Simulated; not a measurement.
All-electron atom: Og in [Rn] 5f14 6d10 7s2 7p6 (a chosen configuration; the ground configuration is not known). Method: scalar-relativistic Kohn-Sham, exchange-only B88, spin-unpolarised, spherical densities, point nucleus; computed with a radial shooting solver on a logarithmic mesh with Libxc functionals.

Local quantities along the radius. ELF = 1/(1 + alpha^2) is the electron localisation function; alpha = (tau - tau_W)/tau_unif compares the Pauli kinetic energy density with that of the uniform gas; 4 pi r^2 rho is in e/bohr. tau is taken from the large components.

r (bohr)	ELF	alpha	4 pi r^2 rho
0.0004264	1.000	0.007124	50.39
0.0005872	1.000	0.009457	66.88
0.0008021	1.000	0.01280	86.84
0.001105	1.000	0.01812	111.1
0.001509	0.999	0.02668	137.4
0.002078	0.998	0.04238	164.3
0.002839	0.995	0.07231	185.7
0.00391	0.981	0.1391	196.6
0.005342	0.920	0.2944	191.6
0.007356	0.688	0.6741	172.9
0.01005	0.383	1.270	156.9
0.01384	0.362	1.328	167.2
0.01891	0.608	0.8029	211.0
0.02604	0.761	0.5603	251.1
0.03557	0.633	0.7613	234.6
0.04899	0.352	1.356	198.6
0.06692	0.536	0.9305	229.2
0.09216	0.681	0.6839	247.2
0.1259	0.382	1.272	184.7
0.1734	0.548	0.9083	192.4
0.2369	0.667	0.7062	173.1
0.3262	0.301	1.523	91.09
0.4492	0.617	0.7887	88.62
0.6137	0.537	0.9282	63.22
0.8452	0.459	1.085	34.89
1.155	0.556	0.8935	21.08
1.59	0.456	1.092	10.36
2.172	0.522	0.9561	5.202
2.992	0.641	0.7480	2.362
4.087	0.495	1.010	0.7201
5.628	0.126	2.634	0.1097
7.689	0.006	12.50	0.007616

On this mesh the ELF has minima near r = 0.012, 0.049, 0.15, 0.33, 0.72, 1.6 bohr, which separate the shells, and maxima near 0.026 (0.76), 0.092 (0.68), 0.20 (0.68), 0.52 (0.64), 1.2 (0.56), 3.0 (0.64).

Self-consistent cycle (total energy in hartree, residual of the potential): 1: -54493.74630, 2e+01; 2: -54495.37100, 2e+01; 3: -54489.64151, 2e+00; 4: -54488.57007, 3e-01; 5: -54488.60456, 3e-02; 6: -54488.62002, 3e-03; 7: -54488.62092, 4e-04; 8: -54488.62104, 2e-04; 9: -54488.62103, 8e-05; 10: -54488.62103, 2e-05; 11: -54488.62103, 4e-07; 12: -54488.62103, 4e-08; 13: -54488.62103, 2e-08.

Run time: the run behind this needed 0.29 s (wall time) on one thread (processor not recorded).
